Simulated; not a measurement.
Consider the ligand exchange at the Si–C bond: `C=C[SiH](F)F` + H₂Se → `F[SiH](F)[SeH]` + `C=C`.

Computed with an electronic-structure code on PBE0-D4/def2-TZVP structures; ΔE is electronic, products minus reactants. CCSD(T)/CBS adds triple-zeta CCSD(T) − MP2 to the extrapolated MP2 energy (def2 sets, frozen cores). This one scheme is used for every species. Functionals use def2-TZVPP. For Se outer-core shells are correlated without core-valence functions, which leaves a few kJ/mol of doubt a bond. Scalar relativity is left out up to krypton. Each species was taken in one conformer, which may not be the lowest.

`C=C[SiH](F)F`:

Cartesian coordinates in Å:
```
C -1.519 0.216 0.110
C -0.384 0.276 -0.582
Si 1.232 -0.214 0.142
F 0.981 -0.799 1.598
F 1.897 -1.366 -0.728
H -1.543 -0.139 1.136
H -2.472 0.513 -0.317
H -0.416 0.640 -1.608
H 2.225 0.873 0.249
```

H₂Se:

Z-matrix (Å, degrees):
```
Se
H 1 1.467
H 1 1.467 2 91.2
```

`F[SiH](F)[SeH]`:

```xyz
6

F     0.059   -0.491    1.648
Si    0.479   -0.233    0.141
F     0.189   -1.595   -0.616
Se   -0.685    1.467   -0.755
H     1.918    0.069    0.077
H    -1.960    0.783   -0.495
```

`C=C`:

Cartesian coordinates in Å:
```
C 0.609 -0.256 0.036
C -0.609 0.256 -0.036
H 0.821 -1.138 0.630
H 1.445 0.186 -0.495
H -0.821 1.138 -0.630
H -1.445 -0.186 0.495
```

**Question.** Is it downhill or uphill in electronic energy at CCSD(T)/CBS, and by how much? (Estimate.)

**Answer.** The program gave: Downhill: ΔE = -0.53 eV.

**Question.** What do these levels give: r2SCANh-D4, r2SCANh, RPA@PBE/def2-TZVPP, HF/def2-SVP, CCSD/def2-SVP, CCSD/CBS(def2)? (Estimate.)

**Answer.** The program gave: r2SCANh-D4 -0.53, r2SCANh -0.54, RPA@PBE/def2-TZVPP -0.44, HF/def2-SVP -0.41, CCSD/def2-SVP -0.40, CCSD/CBS(def2) -0.53 eV.

Largest T1 diagnostic among the species: 0.012.

Leaving LDA and LC-ωPBE aside and taking each functional with its dispersion term where it has one, the values, not all of them listed here, spread over 0.07 eV, from PBE-D4 to CAM-B3LYP-D4. LDA lies +0.04 eV from PBE without D4. At CCSD(T), def2-SVP lies +0.13 eV from the extrapolated value and def2-TZVPP +0.05 eV.

Wall-clock times of runs on species here (3 to 9 atoms): LC-wPBE/def2-TZVPP single point (2 runs), 0.65 to 0.72 s each; PBE0-D4/def2-TZVPP single point (4 runs), 0.5 to 4.4 s each; CCSD(T)/def2-SVP single point (4 runs), 0.35 to 7.5 s each; B3LYP-D4/def2-TZVPP single point (4 runs), 0.81 to 7 s each; PBE0-D4/def2-TZVP relaxation (4 runs), 2.9 to 66 s each; PBE0-D4/def2-TZVP vibrational analysis (4 runs), 4.5 s to 3.5 min each. They ran on 2 threads of AMD EPYC 7R13 (where recorded). Some hosts were shared, and the program was a development build.
